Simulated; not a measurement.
Results of a calculation; reference values are marked as such.
Bk68+, 29 electrons, occupied as [Ar] 3d10 4s1.

Code: a radial shooting solver on a logarithmic mesh with Libxc functionals. Model: non-relativistic Kohn-Sham, PBE, spin-polarised, spherical densities, point nucleus; open shells are filled with parallel spins first (spin-orbit coupling, left out, can overturn this in heavy ions); relativity is left out, which matters for an element this heavy.

Energy parts (eV):
part                       energy
total                  -678266.03
kinetic                 678220.83
electron-nucleus      -1448276.53
Hartree                  99984.42
exchange-correlation     -8194.74

Orbitals (lengths in bohr, moments of r in powers of bohr):
orbital  occ.  eigenvalue (eV)      <r^2>      <r>  <1/r>       <r^4>
1s up       1        -116561.8  0.0003243  0.01558  96.45   2.645e-07
1s down     1        -116560.2  0.0003243  0.01558  96.45   2.645e-07
2s up       1        -23988.76   0.004931  0.06491  22.99  0.00004048
2s down     1        -23987.73   0.004931  0.06491  22.99  0.00004048
2p up       3        -23408.19   0.003613  0.05469  23.02  0.00002496
2p down     3        -23407.13   0.003613  0.05469  23.02  0.00002496
3s up       1        -9100.351    0.02808   0.1572  9.343    0.001147
3s down     1        -9098.063    0.02806   0.1572  9.345    0.001146
3p up       3        -8828.244    0.02541   0.1485  9.302   0.0009775
3p down     3        -8826.130    0.02540   0.1485  9.304   0.0009762
3d up       5        -8334.906    0.01896   0.1281  9.224   0.0005999
3d down     5        -8333.296    0.01895   0.1281  9.226   0.0005990
4s up       1        -4743.088    0.09888   0.2968  4.920     0.01336
4s down     0        -4732.983    0.09866   0.2964  4.926     0.01330

The highest occupied level is 4s up at -4743.1 eV. Summed over all electrons, <r^2> = 0.5292 bohr^2, which gives a Langevin (diamagnetic) susceptibility term of -0.419 x 10^-6 cm^3/mol. The density falls to 0.001 e/bohr^3 at r = 0.69 bohr.

The calculation behind this took 0.11 s of wall time on one thread (processor not recorded).
